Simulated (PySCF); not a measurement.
Molfile (atoms numbered from 1):
```
C2H10BN
     RDKit          3D

 14 13  0  0  0  0  0  0  0  0999 V2000
    0.0079    1.3268   -0.7002 B   0  0  0  0  0  0  0  0  0  0  0  0
    0.0386   -0.0033    0.2422 N   0  0  0  0  0  0  0  0  0  0  0  0
    1.2251   -0.8268   -0.0146 C   0  0  0  0  0  0  0  0  0  0  0  0
   -1.2022   -0.7784    0.1341 C   0  0  0  0  0  0  0  0  0  0  0  0
    1.0571    1.9187   -0.4723 H   0  0  0  0  0  0  0  0  0  0  0  0
   -0.0698    0.9133   -1.8529 H   0  0  0  0  0  0  0  0  0  0  0  0
   -0.9820    1.9597   -0.3499 H   0  0  0  0  0  0  0  0  0  0  0  0
    0.1043    0.3562    1.1960 H   0  0  0  0  0  0  0  0  0  0  0  0
    2.1217   -0.2112    0.1235 H   0  0  0  0  0  0  0  0  0  0  0  0
    1.1941   -1.1589   -1.0607 H   0  0  0  0  0  0  0  0  0  0  0  0
    1.2573   -1.7030    0.6521 H   0  0  0  0  0  0  0  0  0  0  0  0
   -1.1867   -1.6550    0.8008 H   0  0  0  0  0  0  0  0  0  0  0  0
   -2.0500   -0.1285    0.3809 H   0  0  0  0  0  0  0  0  0  0  0  0
   -1.3132   -1.1077   -0.9074 H   0  0  0  0  0  0  0  0  0  0  0  0
  1  2  1  0
  2  3  1  0
  2  4  1  0
  1  5  1  0
  1  6  1  0
  1  7  1  0
  2  8  1  0
  3  9  1  0
  3 10  1  0
  3 11  1  0
  4 12  1  0
  4 13  1  0
  4 14  1  0
M  CHG  2   1  -1   2   1
M  END
```

All values are calculated (PySCF 2.14): NMR shieldings at PBE/pcSseg-2/GIAO, structure optimised with PBE0-D3(BJ)/def2-SVP. Averaged over atoms made equivalent by symmetry, fast rotation or ring inversion, one conformer, in vacuum, non-relativistic.

Scale: ¹³C (σ = 179.39 ppm) and ¹H (σ = 31.18 ppm) vs TMS; ¹¹B (σ = 92.70 ppm) vs BF3·OEt2; ¹⁵N (σ = 261.04 ppm) against NH3 (reference shieldings calculated alike).

| atoms | nucleus | count | δ (ppm) |
| --- | --- | --- | --- |
| B1 | ¹¹B | 1 | ? |
| N2 | ¹⁵N | 1 | 62.1 |
| H9/H10/H11/H12/H13/H14 | ¹H | 6 | ? |
| H8 | ¹H | 1 | 3.15 |
| H5/H6/H7 | ¹H | 3 | 2.08 |
| C3/C4 | ¹³C | 2 | 48.0 |

Fill in the missing shifts.

## Answers


- H9/H10/H11/H12/H13/H14: 2.50 ppm, hydrogen on a methyl carbon bonded to N; its carbon carries N, hence the downfield position
- B1: -18.0 ppm, boron bonded to N, 3 H

OH and NH positions are those of a molecule without intermolecular hydrogen bonds; in solution they move with solvent, concentration and temperature, and exchange usually removes their couplings. Hydrogens on boron are broadened and split by ¹¹B (spin 3/2, 80 %) and 10B (spin 3). Shifts are as computed, not scaled to solution data. Of 1211 compounds with measured shifts, 218 miss one by over three times the rms of a fit or turn the order of signals round; such compounds aren't used in these exercises. Experimental scales use liquid or dissolved standards, which lie at an offset from isolated NH3 (liquid NH3: subtract about 20 ppm).

Run time: the PBE/pcSseg-2 NMR shielding run behind this (14 atoms in its input) needed 31 s of wall time on one thread (processor not recorded).
